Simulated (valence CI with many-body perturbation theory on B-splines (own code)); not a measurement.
**Valence orbitals of Rg⁷²⁺**

Level of theory: configuration interaction combined with many-body perturbation theory (CI+MBPT): three valence electrons over a frozen Dirac-Fock core [Kr], a basis of 7 s, 7 p, 8 d, 6 f, 4 g, 1 h functions for each j, with the one-electron correlation potential Σ1 (screened to all orders), the two-electron term Σ2, the three-electron term Σ3, Breit, model QED; selected single and double excitations, second order for the rest, scaled by the run's own slope (own B-spline code, finite nucleus).

No measured spectrum was set against this ion. As an estimate, large intervals hold to a few tenths of a per cent, small ones and those within an open d or f shell to about a per cent. Excitations out of the core, of the other parity, are not computed and may begin above about 247 eV (a cautious bound); beyond it only levels of the ground parity were kept, without lifetimes. The start configuration was taken from a lighter ion of the sequence.

These are the spectroscopic orbitals of the CI (the correlating ones are not listed), shaped by the core and the other valence electrons. h is the expectation value of the core's Dirac-Fock operator, without the valence repulsion; Σ1 is computed up to l = 3 at one energy for each symmetry, that of its lowest orbital but kept below the first core excitation, so for empty shells it is not the orbital's own correlation shift; Breit and QED include the response of the core.

```
Orbital  h (hartree)  Σ1 (cm⁻¹)  Breit (cm⁻¹)  QED (cm⁻¹)  ⟨r⟩ (bohr)
  5s1/2      -153.38     -14630         36830       25481      0.3728
  6s1/2      -100.67      -5894         19139       13647      0.5674
  7s1/2      -71.176      -3106         11066        8119      0.8034
  5p1/2       -149.4     -15832         55979        5682      0.3703
  6p1/2        -98.5      -6572         29822        3088      0.5674
  7p1/2      -69.864      -3503         17101        1851      0.8060
  5p3/2       -134.7     -11024         23866        5936      0.4132
  6p3/2      -90.537      -4944         13213        3328      0.6189
  7p3/2      -65.063      -2739          9492        2035      0.8667
  4d3/2      -211.26     -27417         50510       -2497      0.2314
  5d3/2       -128.9     -13821         22999        -819      0.4035
  6d3/2      -87.347      -6495         12713        -408      0.6152
  4d5/2      -205.43     -24935         32276        46.0      0.2395
  5d5/2      -126.16     -13291         15031         298      0.4133
  6d5/2      -85.823      -6162          8427         204      0.6270
  4f5/2      -192.33     -51140         21173       -3464      0.2129
  5f5/2      -120.35     -13739          9441       -1382      0.3923
  4f7/2      -190.44     -40486          9511       -2124      0.2165
  5f7/2      -119.43     -12494          4292        -763      0.3963
  5g7/2      -115.06                      865        -736      0.3584
  5g9/2      -114.68                     -706        -441      0.3606
```

Among the shells of the start configuration 4d3, Σ1 is largest in size for 4d3/2, where it is 0.059 % of h.

Lowest root of each symmetry, sizes in configuration state functions:

| J | Parity | Roots | Reference | Variational | Second order | Change by selected CI (cm⁻¹) | Change by second order (cm⁻¹) |
| --- | --- | --- | --- | --- | --- | --- | --- |
| 1/2 | even | 2 | 59 | 2166 | 2444 | -3294 | -1 |
| 3/2 | even | 5 | 105 | 4018 | 4266 | -3671 | -1 |
| 5/2 | even | 5 | 127 | 4795 | 5554 | -2599 | -1 |
| 7/2 | even | 3 | 123 | 4498 | 6084 | -3102 | -1 |
| 9/2 | even | 3 | 107 | 3859 | 5515 | -2989 | -1 |
| 11/2 | even | 1 | 75 | 2585 | 4698 | -2866 | -1 |
| 1/2 | odd | 2 | 71 | 2850 | 1763 | -2942 | -1 |
| 3/2 | odd | 1 | 126 | 4039 | 6109 | -4353 | -2 |
| 5/2 | odd | 1 | 150 | 4324 | 8482 | -4677 | -2 |
| 7/2 | odd | 2 | 150 | 5481 | 5123 | -2307 | -2 |
| 9/2 | odd | 2 | 128 | 5100 | 4263 | -2383 | -1 |

The calculation behind this took 26 s on one thread of Intel Xeon at 2.3 GHz. The host was shared, so the time is rough.
